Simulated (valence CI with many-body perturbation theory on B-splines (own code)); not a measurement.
## Md³⁷⁺: calculated level list

Method: configuration interaction combined with many-body perturbation theory (CI+MBPT): four valence electrons over a frozen Dirac-Fock core [Kr] 4d10 4f14, radial functions for each j: 11 s, 11 p, 10 d, 8 f, 5 g, 2 h, with the one-electron correlation potential Σ1 (screened to all orders), the two-electron term Σ2, the three-electron term Σ3, Breit, model QED; selected single and double excitations, second order for the rest, scaled by the run's own slope (own B-spline code, finite nucleus).

No measured spectrum was set against this ion. As an estimate, large intervals hold to a few tenths of a per cent, small ones and those within an open d or f shell to about a per cent. The list stops below the first excitations out of the core.

Levels 1 to 5 of 5, with energies above the lowest level, (5s^2 5p1/2^2) J=0. "Leading %" is the weight of the configuration and term that name the level; weights of strongly mixed levels are sums over their largest components and can fall short. In the jj column 3d3/2^4 stands for four electrons in 3d with j = 3/2. Lifetimes count E1, E2, E3, M1 and M2 decay at the calculated energies, and are blank where another channel may lead or the interval is too uncertain; long ones can be off by a factor of two.

| No. | Configuration | Term | J | E (cm⁻¹) | Leading % | Leading jj | Lifetime | g |
| --- | --- | --- | --- | --- | --- | --- | --- | --- |
| 1 | 5s²5p² | ³P | 0 | 0 | 68 | 5s^2 5p1/2^2 (100 %) |  |  |
| 2 | 5s²5p² | ³P | 1 | 1043500 | 100 | 5s^2 5p1/2 5p3/2 (100 %) | 78.2 ns | 1.498 |
| 3 | 5s²5p² | ¹D | 2 | 1068000 | 65 | 5s^2 5p1/2 5p3/2 (100 %) | 404 ns | 1.171 |
| 4 | 5s5p³ | ³P° | 2 | 1738700 | 47 | 5s 5p1/2^2 5p3/2 (98 %) | 32.5 ps | 1.532 |
| 5 | 5s5p³ | ³D° | 1 | 1820400 | 32 | 5s 5p1/2^2 5p3/2 (96 %) | 1.13 ps | 1.113 |

The ionisation energy to 5s²5p ²P°1/2 of the next ion comes out as 1453.6 eV (NIST: 1430 ± 70 eV (theoretical)). All 5 levels together are meant to be complete up to 2110900 cm⁻¹.

Run time: the calculation behind this needed 1.8 min of wall time on one thread of Arm Neoverse V1. The host was shared, so the time is rough.
